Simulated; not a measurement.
Gas-phase electronic energies from the program, PBE0-D4/def2-TZVP geometries. CBS: MP2 limit from def2 TZ/QZ plus the TZ coupled-cluster correction, frozen cores. This one scheme is used for every species. Each species was taken in one conformer, which may not be the lowest.

Consider the ligand exchange at the Si–S bond: `F[Si](Cl)(Cl)S[SiH2]Cl` + `CCN` → `CCN[SiH2]Cl` + `F[Si](S)(Cl)Cl`.

| level | ΔE (kJ/mol) |
| --- | --- |
| HF/def2-TZVPP | -17.1 |
| CCSD/def2-TZVPP | -9.7 |

Problem. What does CCSD(T)/CBS give? (An estimate is asked.)

Solution. Computed: -3.3 kJ/mol. The listed levels differ from it by -13.8, -6.4 kJ/mol.

Largest T1 diagnostic among the species: 0.011.

In def2-TZVPP, CCSD(T) changes the Hartree–Fock value by +10.2 kJ/mol (the triples alone add +2.8 kJ/mol) and MP2 changes it by +13.7 kJ/mol. The D4 term adds +6.8 kJ/mol with B3LYP and +3.7 kJ/mol with PBE0; it sums over pairs of atoms, weighted by their polarisabilities, and B3LYP, whose exchange is more repulsive, gets the larger term.

B3LYP here is the variant with VWN-RPA as its local correlation; programs differ in this.

CCSD(T)/CBS has its own doubt, a few kJ/mol and more with outer-core shells, so smaller differences from it don't rank the levels.

Wall-clock times of runs on species here: PBE0-D4/def2-TZVP vibrational analysis (2 runs), 47 s to 3 min each. They ran on 2 to 4 threads of Intel Xeon at 2.8 GHz (where recorded). Some shared hosts; development build.
